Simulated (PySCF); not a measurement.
PySCF job for Ga(F)3 cation (F3Ga), SMILES [F][Ga]([F])[F] (connectivity only; charge and spin as stated), charge +1, multiplicity 2, B3LYP/def2-TZVPD. Coordinates come from a B3LYP-D3(BJ)/def2-SVP optimisation. A frequency run showed that this geometry is not a minimum. The multiplicity is an assumed one; other spin states were not compared. The isomer is the one that the SMILES or the coordinates give; other isomers of the formula were not compared.

```python
import numpy as np
from pyscf import gto, scf, dft, lo
from pyscf.data import radii
from pyscf.prop.polarizability import uks as pol

mol = gto.M(
    atom='''
    Ga    0.00000000    0.00000000   -0.27212724
    F    -0.00000000   -1.68179311   -0.46031419
    F    -0.00000000    1.68179311   -0.46031419
    F    -0.00000000    0.00000000    1.85795555
    ''',
    basis='def2-TZVPD',
    charge=1,
    spin=1,
    max_memory=1600,
    verbose=4,
)
mf = dft.UKS(mol, xc='b3lyp').density_fit(auxbasis='def2-universal-jkfit')
mf.grids.level = 3
mf.conv_tol = 1e-10
mf.max_cycle = 100
mf.kernel()
fine, coarse = mf.grids, dft.Grids(mol).set(level=1).build(with_non0tab=True)
for _ in range(3):  # follow internal instabilities
    mf.grids = coarse
    mo, _, stable, _ = mf.stability(return_status=True, nroots=4)
    mf.grids = fine
    if stable:
        break
    mf.kernel(mf.make_rdm1(mo, mf.mo_occ))
mf.analyze()

# [left out here: the lines that compute and print the populations, bond orders and multipoles]
```

Log of the run:

```
[...]
spin_pop of  1 F 5dxy      0.00000
spin_pop of  1 F 5dyz     -0.00001
spin_pop of  1 F 5dz^2     0.00001
spin_pop of  1 F 5dxz     -0.00000
spin_pop of  1 F 5dx2-y2   -0.00001
spin_pop of  1 F 4f-3      0.00000
spin_pop of  1 F 4f-2      0.00000
spin_pop of  1 F 4f-1     -0.00000
spin_pop of  1 F 4f+0     -0.00000
spin_pop of  1 F 4f+1     -0.00000
spin_pop of  1 F 4f+2      0.00000
spin_pop of  1 F 4f+3      0.00000
spin_pop of  2 F 1s       -0.00000
spin_pop of  2 F 2s       -0.00000
spin_pop of  2 F 3s       -0.00002
spin_pop of  2 F 4s       -0.00000
spin_pop of  2 F 5s        0.00001
spin_pop of  2 F 6s        0.00001
spin_pop of  2 F 2px       0.00021
spin_pop of  2 F 2py       0.00107
spin_pop of  2 F 2pz       0.02111
spin_pop of  2 F 3px      -0.00001
spin_pop of  2 F 3py      -0.00000
spin_pop of  2 F 3pz      -0.00007
spin_pop of  2 F 4px      -0.00000
spin_pop of  2 F 4py      -0.00001
spin_pop of  2 F 4pz      -0.00000
spin_pop of  2 F 5px      -0.00000
spin_pop of  2 F 5py      -0.00000
spin_pop of  2 F 5pz      -0.00002
spin_pop of  2 F 3dxy     -0.00000
spin_pop of  2 F 3dyz      0.00000
spin_pop of  2 F 3dz^2    -0.00000
spin_pop of  2 F 3dxz     -0.00000
spin_pop of  2 F 3dx2-y2    0.00000
spin_pop of  2 F 4dxy     -0.00000
spin_pop of  2 F 4dyz     -0.00001
spin_pop of  2 F 4dz^2     0.00001
spin_pop of  2 F 4dxz     -0.00000
spin_pop of  2 F 4dx2-y2   -0.00000
spin_pop of  2 F 5dxy      0.00000
spin_pop of  2 F 5dyz     -0.00001
spin_pop of  2 F 5dz^2     0.00001
spin_pop of  2 F 5dxz     -0.00000
spin_pop of  2 F 5dx2-y2   -0.00001
spin_pop of  2 F 4f-3      0.00000
spin_pop of  2 F 4f-2      0.00000
spin_pop of  2 F 4f-1     -0.00000
spin_pop of  2 F 4f+0     -0.00000
spin_pop of  2 F 4f+1     -0.00000
spin_pop of  2 F 4f+2      0.00000
spin_pop of  2 F 4f+3      0.00000
spin_pop of  3 F 1s       -0.00001
spin_pop of  3 F 2s        0.00355
spin_pop of  3 F 3s        0.00002
spin_pop of  3 F 4s        0.00001
spin_pop of  3 F 5s       -0.00003
spin_pop of  3 F 6s       -0.00002
spin_pop of  3 F 2px       0.00108
spin_pop of  3 F 2py       0.95447
spin_pop of  3 F 2pz       0.00871
spin_pop of  3 F 3px       0.00044
spin_pop of  3 F 3py       0.00218
spin_pop of  3 F 3pz       0.00038
spin_pop of  3 F 4px      -0.00005
spin_pop of  3 F 4py      -0.00004
spin_pop of  3 F 4pz      -0.00009
spin_pop of  3 F 5px      -0.00008
spin_pop of  3 F 5py      -0.00005
spin_pop of  3 F 5pz      -0.00006
spin_pop of  3 F 3dxy      0.00000
spin_pop of  3 F 3dyz      0.00030
spin_pop of  3 F 3dz^2    -0.00003
spin_pop of  3 F 3dxz      0.00000
spin_pop of  3 F 3dx2-y2    0.00016
spin_pop of  3 F 4dxy     -0.00000
spin_pop of  3 F 4dyz      0.00020
spin_pop of  3 F 4dz^2     0.00004
spin_pop of  3 F 4dxz      0.00000
spin_pop of  3 F 4dx2-y2   -0.00000
spin_pop of  3 F 5dxy     -0.00000
spin_pop of  3 F 5dyz      0.00014
spin_pop of  3 F 5dz^2     0.00003
spin_pop of  3 F 5dxz      0.00001
spin_pop of  3 F 5dx2-y2   -0.00000
spin_pop of  3 F 4f-3      0.00003
spin_pop of  3 F 4f-2      0.00000
spin_pop of  3 F 4f-1      0.00001
spin_pop of  3 F 4f+0     -0.00001
spin_pop of  3 F 4f+1     -0.00000
spin_pop of  3 F 4f+2      0.00002
spin_pop of  3 F 4f+3      0.00003
 ** Mulliken Spin Density (per atom)  **
spin density of  0 Ga =     -0.01585
spin density of  1 F =      0.02226
spin density of  2 F =      0.02226
spin density of  3 F =      0.97134
 ** Mulliken pop alpha/beta on meta-lowdin orthogonal AOs **
 ** Mulliken pop       alpha | beta **
pop of  0 Ga 1s        0.99998 | 0.99998
pop of  0 Ga 2s        0.99976 | 0.99976
pop of  0 Ga 3s        0.99644 | 0.99647
pop of  0 Ga 4s        0.31206 | 0.31590
pop of  0 Ga 5s        0.00671 | 0.00678
pop of  0 Ga 6s        0.00038 | 0.00038
pop of  0 Ga 7s        0.00060 | 0.00059
pop of  0 Ga 2px       0.99998 | 0.99998
pop of  0 Ga 2py       0.99998 | 0.99998
pop of  0 Ga 2pz       0.99998 | 0.99998
pop of  0 Ga 3px       0.99991 | 0.99991
pop of  0 Ga 3py       0.99992 | 0.99992
pop of  0 Ga 3pz       0.99990 | 0.99990
pop of  0 Ga 4px       0.08291 | 0.08459
pop of  0 Ga 4py       0.16918 | 0.17082
pop of  0 Ga 4pz       0.11286 | 0.12068
pop of  0 Ga 5px       0.00347 | 0.00347
pop of  0 Ga 5py       0.00687 | 0.00681
pop of  0 Ga 5pz       0.00349 | 0.00382
pop of  0 Ga 6px       0.00017 | 0.00017
pop of  0 Ga 6py       0.00020 | 0.00018
pop of  0 Ga 6pz       0.00011 | 0.00012
pop of  0 Ga 3dxy      0.99987 | 0.99987
pop of  0 Ga 3dyz      0.99980 | 0.99979
pop of  0 Ga 3dz^2     0.99890 | 0.99893
pop of  0 Ga 3dxz      0.99989 | 0.99989
pop of  0 Ga 3dx2-y2    0.99568 | 0.99572
pop of  0 Ga 4dxy      0.00212 | 0.00214
pop of  0 Ga 4dyz      0.00187 | 0.00218
pop of  0 Ga 4dz^2     0.00090 | 0.00113
pop of  0 Ga 4dxz      0.00015 | 0.00021
pop of  0 Ga 4dx2-y2    0.00058 | 0.00060
pop of  0 Ga 5dxy      0.00038 | 0.00039
pop of  0 Ga 5dyz      0.00037 | 0.00042
pop of  0 Ga 5dz^2     0.00019 | 0.00025
pop of  0 Ga 5dxz      0.00001 | 0.00004
pop of  0 Ga 5dx2-y2    0.00005 | 0.00006
pop of  0 Ga 6dxy      0.00054 | 0.00054
pop of  0 Ga 6dyz      0.00080 | 0.00057
pop of  0 Ga 6dz^2     0.00013 | 0.00016
pop of  0 Ga 6dxz      0.00014 | 0.00010
pop of  0 Ga 6dx2-y2    0.00003 | 0.00003
pop of  0 Ga 7dxy      0.00016 | 0.00016
pop of  0 Ga 7dyz      0.00030 | 0.00017
pop of  0 Ga 7dz^2     0.00010 | 0.00008
pop of  0 Ga 7dxz      0.00011 | 0.00010
pop of  0 Ga 7dx2-y2    0.00014 | 0.00014
pop of  0 Ga 4f-3      0.00033 | 0.00032
pop of  0 Ga 4f-2      0.00003 | 0.00003
pop of  0 Ga 4f-1      0.00028 | 0.00015
pop of  0 Ga 4f+0      0.00068 | 0.00078
pop of  0 Ga 4f+1      0.00015 | 0.00021
pop of  0 Ga 4f+2      0.00083 | 0.00087
pop of  0 Ga 4f+3      0.00122 | 0.00123
pop of  1 F 1s        0.99998 | 0.99998
pop of  1 F 2s        0.92698 | 0.92699
pop of  1 F 3s        0.00070 | 0.00072
pop of  1 F 4s        0.00027 | 0.00027
pop of  1 F 5s        0.00026 | 0.00025
pop of  1 F 6s        0.00018 | 0.00016
pop of  1 F 2px       0.95412 | 0.95391
pop of  1 F 2py       0.83460 | 0.83353
pop of  1 F 2pz       0.96061 | 0.93950
pop of  1 F 3px       0.00040 | 0.00041
pop of  1 F 3py       0.00010 | 0.00010
pop of  1 F 3pz       0.00045 | 0.00052
pop of  1 F 4px       0.00041 | 0.00041
pop of  1 F 4py       0.00038 | 0.00039
pop of  1 F 4pz       0.00039 | 0.00039
pop of  1 F 5px       0.00055 | 0.00055
pop of  1 F 5py       0.00032 | 0.00032
pop of  1 F 5pz       0.00047 | 0.00049
pop of  1 F 3dxy      0.00116 | 0.00116
pop of  1 F 3dyz      0.00118 | 0.00117
pop of  1 F 3dz^2     0.00063 | 0.00063
pop of  1 F 3dxz      0.00002 | 0.00002
pop of  1 F 3dx2-y2    0.00183 | 0.00182
pop of  1 F 4dxy      0.00043 | 0.00043
pop of  1 F 4dyz      0.00042 | 0.00044
pop of  1 F 4dz^2     0.00028 | 0.00027
pop of  1 F 4dxz      0.00001 | 0.00001
pop of  1 F 4dx2-y2    0.00082 | 0.00082
pop of  1 F 5dxy      0.00010 | 0.00010
pop of  1 F 5dyz      0.00009 | 0.00010
pop of  1 F 5dz^2     0.00008 | 0.00007
pop of  1 F 5dxz      0.00001 | 0.00001
pop of  1 F 5dx2-y2    0.00022 | 0.00023
pop of  1 F 4f-3      0.00004 | 0.00004
pop of  1 F 4f-2      0.00000 | 0.00000
pop of  1 F 4f-1      0.00002 | 0.00002
pop of  1 F 4f+0      0.00001 | 0.00001
pop of  1 F 4f+1      0.00000 | 0.00000
pop of  1 F 4f+2      0.00002 | 0.00002
pop of  1 F 4f+3      0.00002 | 0.00002
pop of  2 F 1s        0.99998 | 0.99998
pop of  2 F 2s        0.92698 | 0.92699
pop of  2 F 3s        0.00070 | 0.00072
pop of  2 F 4s        0.00027 | 0.00027
pop of  2 F 5s        0.00026 | 0.00025
pop of  2 F 6s        0.00018 | 0.00016
pop of  2 F 2px       0.95412 | 0.95391
pop of  2 F 2py       0.83460 | 0.83353
pop of  2 F 2pz       0.96061 | 0.93950
pop of  2 F 3px       0.00040 | 0.00041
pop of  2 F 3py       0.00010 | 0.00010
pop of  2 F 3pz       0.00045 | 0.00052
pop of  2 F 4px       0.00041 | 0.00041
pop of  2 F 4py       0.00038 | 0.00039
pop of  2 F 4pz       0.00039 | 0.00039
pop of  2 F 5px       0.00055 | 0.00055
pop of  2 F 5py       0.00032 | 0.00032
pop of  2 F 5pz       0.00047 | 0.00049
pop of  2 F 3dxy      0.00116 | 0.00116
pop of  2 F 3dyz      0.00118 | 0.00117
pop of  2 F 3dz^2     0.00063 | 0.00063
pop of  2 F 3dxz      0.00002 | 0.00002
pop of  2 F 3dx2-y2    0.00183 | 0.00182
pop of  2 F 4dxy      0.00043 | 0.00043
pop of  2 F 4dyz      0.00042 | 0.00044
pop of  2 F 4dz^2     0.00028 | 0.00027
pop of  2 F 4dxz      0.00001 | 0.00001
pop of  2 F 4dx2-y2    0.00082 | 0.00082
pop of  2 F 5dxy      0.00010 | 0.00010
pop of  2 F 5dyz      0.00009 | 0.00010
pop of  2 F 5dz^2     0.00008 | 0.00007
pop of  2 F 5dxz      0.00001 | 0.00001
pop of  2 F 5dx2-y2    0.00022 | 0.00023
pop of  2 F 4f-3      0.00004 | 0.00004
pop of  2 F 4f-2      0.00000 | 0.00000
pop of  2 F 4f-1      0.00002 | 0.00002
pop of  2 F 4f+0      0.00001 | 0.00001
pop of  2 F 4f+1      0.00000 | 0.00000
pop of  2 F 4f+2      0.00002 | 0.00002
pop of  2 F 4f+3      0.00002 | 0.00002
pop of  3 F 1s        0.99998 | 0.99998
pop of  3 F 2s        0.97363 | 0.97008
pop of  3 F 3s        0.00059 | 0.00056
pop of  3 F 4s        0.00015 | 0.00014
pop of  3 F 5s        0.00010 | 0.00014
pop of  3 F 6s        0.00009 | 0.00011
pop of  3 F 2px       0.99240 | 0.99132
pop of  3 F 2py       0.99395 | 0.03948
pop of  3 F 2pz       0.95173 | 0.94302
pop of  3 F 3px       0.00072 | 0.00027
pop of  3 F 3py       0.00254 | 0.00036
pop of  3 F 3pz       0.00073 | 0.00035
pop of  3 F 4px       0.00014 | 0.00019
pop of  3 F 4py       0.00011 | 0.00015
pop of  3 F 4pz       0.00018 | 0.00027
pop of  3 F 5px       0.00022 | 0.00030
pop of  3 F 5py       0.00008 | 0.00014
pop of  3 F 5pz       0.00021 | 0.00028
pop of  3 F 3dxy      0.00000 | 0.00000
pop of  3 F 3dyz      0.00039 | 0.00009
pop of  3 F 3dz^2     0.00076 | 0.00079
pop of  3 F 3dxz      0.00038 | 0.00038
pop of  3 F 3dx2-y2    0.00022 | 0.00006
pop of  3 F 4dxy      0.00001 | 0.00001
pop of  3 F 4dyz      0.00032 | 0.00012
pop of  3 F 4dz^2     0.00052 | 0.00048
pop of  3 F 4dxz      0.00025 | 0.00025
pop of  3 F 4dx2-y2    0.00001 | 0.00001
pop of  3 F 5dxy      0.00002 | 0.00002
pop of  3 F 5dyz      0.00028 | 0.00014
pop of  3 F 5dz^2     0.00035 | 0.00032
pop of  3 F 5dxz      0.00015 | 0.00014
pop of  3 F 5dx2-y2    0.00001 | 0.00001
pop of  3 F 4f-3      0.00003 | 0.00000
pop of  3 F 4f-2      0.00000 | 0.00000
pop of  3 F 4f-1      0.00001 | 0.00000
pop of  3 F 4f+0      0.00000 | 0.00001
pop of  3 F 4f+1      0.00000 | 0.00000
pop of  3 F 4f+2      0.00002 | 0.00000
pop of  3 F 4f+3      0.00003 | 0.00000
In total            29.00000 | 28.00000
 [note: PySCF takes these on meta-Lowdin orbitals]
 ** Mulliken atomic charges   ( Nelec_alpha | Nelec_beta ) **
charge of  0Ga =      1.58092  (    14.70161     14.71747 )
charge of  1F =     -0.35483  (     4.68854      4.66629 )
charge of  2F =     -0.35483  (     4.68854      4.66629 )
charge of  3F =      0.12875  (     4.92130      3.94996 )

WARN: System has nonzero charge 1; the dipole moment is origin-dependent.
Location of origin: [0. 0. 0.]

Dipole moment(X, Y, Z, Debye):  0.00000, -0.00000,  0.47807
Mulliken charges [ 1.1429 -0.1339 -0.1339  0.1249] spin [-0.0148  0.0206  0.0206  0.9736]
lowdin charges [ 0.9857 -0.0971 -0.0971  0.2085] spin [-0.0081  0.0232  0.0232  0.9618]
meta_lowdin charges [ 1.5809 -0.3548 -0.3548  0.1287] spin [-0.0159  0.0223  0.0223  0.9713]
bond order Ga1-F2: Mayer 1.145, Wiberg (Lowdin) 1.659
bond order Ga1-F3: Mayer 1.145, Wiberg (Lowdin) 1.659
bond order F2-F3: Mayer 0.027, Wiberg (Lowdin) 0.149
bond order Ga1-F4: Mayer 0.261, Wiberg (Lowdin) 0.641
bond order F2-F4: Mayer 0.053, Wiberg (Lowdin) 0.173
bond order F3-F4: Mayer 0.053, Wiberg (Lowdin) 0.173
dipole / D [ 0.     -0.      0.4781] traceless quadrupole (Buckingham) / D A [[ 1.8358  0.     -0.    ]
 [ 0.     -7.8401  0.    ]
 [-0.      0.      6.0043]]
ESP charges [ 1.3695 -0.2512 -0.2512  0.133 ]
Isotropic polarizability 27.1434508472
Polarizability anisotropy 15.2102090903
```

Self-consistency was reached.

Cost: about 2.2 core-minutes (a rough figure).
